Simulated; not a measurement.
Z-matrix (Å, degrees):
```
C
C 1 1.499
H 1 1.091 2 110.9
H 1 1.098 2 109.9 3 119.2
H 1 1.091 2 110.8 3 -120.8
F 2 1.411 1 106.4 3 -58.4
N 2 1.446 1 117.9 3 175.7
Al 2 1.933 1 133.7 3 102.0
H 7 1.011 2 120.6 1 53.9
H 8 1.572 2 170.2 1 -86.0
```

Charge 0, multiplicity 1.

(1) List the PBE/def2-TZVPP orbital energies in eV. (Estimate.)

Results:

(1) The program gave: Occupied: -1506.69, -658.94, -380.06, -271.05, -268.57, -107.02, -69.10, -68.95, -68.87, -28.98, -21.67, -17.80, -14.48, -12.70, -11.02, -10.74, -9.94, -9.37, -8.94, -8.47, -7.45, -6.16, -5.40. Lowest empty: -1.73, -1.46, -0.53, 1.14, 1.68, 2.07, 2.30, 2.62.
